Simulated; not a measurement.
Relaxation of `Sc1ccc(-c2ccc(-c3ccc(S)o3)o2)o1` (charge 0, singlet) with RKS PBE-D4/def2-SVP.

Positions (Å) and forces (eV/Å) at steps 15, 16, 17, 18, 19 of 19:

```xyz
25
step=15 energy=-40334.0455 eV
S     6.201    0.034   -0.122    0.006    0.033    0.044
C     4.543   -0.283   -0.600    0.189    0.100    0.087
C     4.021   -0.828   -1.756   -0.004   -0.039   -0.038
C     2.602   -0.718   -1.638   -0.031   -0.073   -0.101
C     2.352   -0.135   -0.410    0.029    0.097    0.069
C     1.153    0.175    0.311    0.010    0.017   -0.081
C     0.920    0.719    1.565    0.037   -0.008    0.058
C    -0.491    0.805    1.709   -0.028    0.012    0.056
C    -1.036    0.312    0.534   -0.026    0.008   -0.065
C    -2.384    0.160    0.073   -0.009    0.068    0.089
C    -2.944   -0.372   -1.075    0.008   -0.041   -0.083
C    -4.359   -0.313   -0.901   -0.002   -0.034   -0.034
C    -4.571    0.269    0.332   -0.113    0.102    0.083
S    -6.048    0.764    1.133    0.017    0.019    0.107
O    -3.379    0.586    0.921    0.111   -0.105    0.075
O    -0.037   -0.082   -0.317   -0.002    0.038   -0.046
O     3.542    0.166    0.211   -0.098   -0.077    0.157
H     6.005   -0.138    1.222   -0.027   -0.044   -0.142
H     4.591   -1.265   -2.581    0.021   -0.019   -0.023
H     1.843   -1.047   -2.352   -0.047   -0.049   -0.051
H     1.689    1.009    2.285    0.033    0.035    0.031
H    -1.058    1.175    2.568   -0.021    0.043    0.027
H    -2.389   -0.774   -1.926    0.028   -0.051   -0.051
H    -5.133   -0.668   -1.588   -0.033   -0.020   -0.021
H    -5.632    0.452    2.402   -0.050   -0.012   -0.147
25
step=16 energy=-40334.0707 eV
S     6.204    0.104   -0.133    0.001   -0.019    0.106
C     4.555   -0.278   -0.578    0.011    0.059    0.028
C     4.041   -0.829   -1.737   -0.025    0.033   -0.018
C     2.621   -0.724   -1.635   -0.044   -0.044   -0.025
C     2.359   -0.135   -0.408    0.028   -0.009    0.039
C     1.156    0.188    0.302   -0.035   -0.009   -0.037
C     0.921    0.747    1.551    0.011   -0.006   -0.004
C    -0.491    0.831    1.694   -0.007    0.006   -0.002
C    -1.034    0.319    0.524    0.030   -0.019   -0.047
C    -2.386    0.151    0.076   -0.027   -0.011    0.056
C    -2.962   -0.377   -1.069    0.036   -0.058   -0.052
C    -4.374   -0.313   -0.875    0.031    0.042   -0.013
C    -4.573    0.269    0.363    0.017    0.066    0.014
S    -6.039    0.839    1.129    0.035   -0.047    0.125
O    -3.364    0.564    0.944   -0.098    0.012    0.000
O    -0.034   -0.078   -0.324   -0.009    0.011   -0.007
O     3.537    0.157    0.231    0.059    0.006   -0.008
H     6.105   -0.288    1.176    0.015   -0.011   -0.100
H     4.622   -1.253   -2.562    0.013   -0.020    0.007
H     1.873   -1.063   -2.358   -0.018    0.000    0.001
H     1.690    1.054    2.266    0.012    0.015    0.012
H    -1.062    1.219    2.543    0.000    0.014    0.019
H    -2.424   -0.785   -1.931    0.021    0.002    0.004
H    -5.157   -0.645   -1.564   -0.024   -0.024    0.012
H    -5.783    0.324    2.375   -0.034    0.013   -0.112
25
step=17 energy=-40334.0860 eV
S     6.207    0.122   -0.139   -0.022   -0.014    0.035
C     4.556   -0.251   -0.584    0.019    0.018   -0.008
C     4.033   -0.818   -1.733   -0.004    0.003    0.008
C     2.613   -0.730   -1.619    0.018   -0.003   -0.003
C     2.361   -0.126   -0.396   -0.071   -0.005   -0.007
C     1.155    0.205    0.310    0.025    0.003    0.010
C     0.924    0.781    1.552   -0.008    0.001    0.004
C    -0.489    0.865    1.697    0.009    0.005   -0.002
C    -1.035    0.336    0.535   -0.024    0.001    0.017
C    -2.389    0.161    0.092    0.073   -0.010   -0.028
C    -2.951   -0.385   -1.053   -0.021   -0.004   -0.002
C    -4.366   -0.304   -0.877    0.003    0.002    0.018
C    -4.577    0.294    0.353    0.010    0.011   -0.030
S    -6.047    0.842    1.126   -0.004   -0.002    0.023
O    -3.372    0.592    0.940   -0.017    0.004    0.049
O    -0.035   -0.070   -0.309   -0.003   -0.001   -0.023
O     3.539    0.185    0.228    0.023    0.003    0.025
H     6.177   -0.459    1.101    0.009   -0.003   -0.047
H     4.616   -1.250   -2.553   -0.005   -0.011    0.000
H     1.858   -1.083   -2.328   -0.001    0.004    0.003
H     1.694    1.099    2.261   -0.005    0.005   -0.006
H    -1.057    1.264    2.544    0.001    0.004   -0.007
H    -2.402   -0.807   -1.901    0.002    0.004    0.002
H    -5.149   -0.648   -1.560    0.004   -0.011   -0.003
H    -5.866    0.186    2.314   -0.011   -0.005   -0.029
25
step=18 energy=-40334.0707 eV rejected
S     6.205    0.135   -0.143    0.031   -0.012    0.050
C     4.552   -0.217   -0.587   -0.031   -0.171    0.069
C     4.025   -0.815   -1.717   -0.010    0.078   -0.057
C     2.605   -0.721   -1.607   -0.017   -0.090    0.060
C     2.350   -0.117   -0.384    0.457    0.172    0.066
C     1.152    0.218    0.321   -0.026    0.054   -0.044
C     0.923    0.804    1.559    0.012    0.036   -0.031
C    -0.488    0.893    1.701   -0.016   -0.046    0.023
C    -1.032    0.345    0.548    0.034    0.139   -0.100
C    -2.378    0.169    0.100   -0.380    0.098    0.170
C    -2.941   -0.379   -1.044    0.050   -0.071    0.099
C    -4.354   -0.313   -0.863   -0.010    0.146   -0.124
C    -4.569    0.328    0.343   -0.067   -0.261    0.226
S    -6.047    0.852    1.119    0.005   -0.013    0.012
O    -3.368    0.609    0.953    0.169   -0.017   -0.379
O    -0.036   -0.056   -0.303    0.014   -0.069    0.170
O     3.537    0.214    0.235   -0.236   -0.093   -0.209
H     6.245   -0.619    1.002   -0.004    0.030   -0.042
H     4.603   -1.287   -2.521   -0.011    0.092    0.008
H     1.849   -1.066   -2.318   -0.004   -0.047    0.010
H     1.694    1.139    2.259    0.017   -0.013    0.017
H    -1.057    1.309    2.539   -0.008   -0.013    0.014
H    -2.388   -0.789   -1.895    0.005   -0.050    0.012
H    -5.133   -0.698   -1.531    0.026    0.098    0.008
H    -5.950    0.062    2.234    0.001    0.023   -0.027
25
step=19 energy=-40334.0901 eV
S     6.208    0.124   -0.142   -0.013   -0.006    0.012
C     4.555   -0.246   -0.584    0.004    0.005    0.000
C     4.028   -0.815   -1.729   -0.005    0.002    0.003
C     2.608   -0.729   -1.610    0.003   -0.003    0.001
C     2.360   -0.121   -0.388   -0.007    0.003   -0.001
C     1.156    0.214    0.317   -0.002    0.003    0.004
C     0.924    0.801    1.554    0.002    0.002   -0.003
C    -0.488    0.885    1.699   -0.003    0.003   -0.003
C    -1.034    0.345    0.542    0.001    0.001    0.003
C    -2.386    0.163    0.099    0.009   -0.001   -0.002
C    -2.945   -0.386   -1.046   -0.004    0.000    0.001
C    -4.360   -0.304   -0.875    0.004   -0.002    0.005
C    -4.576    0.296    0.352    0.002    0.009   -0.002
S    -6.050    0.841    1.121    0.011   -0.006    0.001
O    -3.372    0.595    0.945   -0.010   -0.002    0.001
O    -0.035   -0.068   -0.300    0.001    0.001    0.000
O     3.540    0.191    0.232    0.007   -0.003   -0.001
H     6.213   -0.540    1.054    0.008   -0.006   -0.017
H     4.608   -1.251   -2.549   -0.002    0.000    0.001
H     1.851   -1.081   -2.317   -0.001    0.000   -0.001
H     1.695    1.128    2.258   -0.002    0.004    0.001
H    -1.056    1.292    2.541    0.001    0.003    0.000
H    -2.392   -0.807   -1.892    0.002    0.000   -0.001
H    -5.140   -0.652   -1.560    0.002    0.000    0.002
H    -5.912    0.124    2.279   -0.010   -0.005   -0.007
```

A run of the PBE-D4/def2-SVP relaxation behind this (25 atoms in its input) took 49 s of wall time on one NVIDIA H100 GPU, with 2 threads of AMD EPYC 7R13. Command: `dft run in.yaml --threads 2 --pin off --events-out ev --progress --plain --max-ram 32768MiB --backend cuda --devices 0, --max-vram 18GiB`. The host and GPU were shared, and the program was a development build.
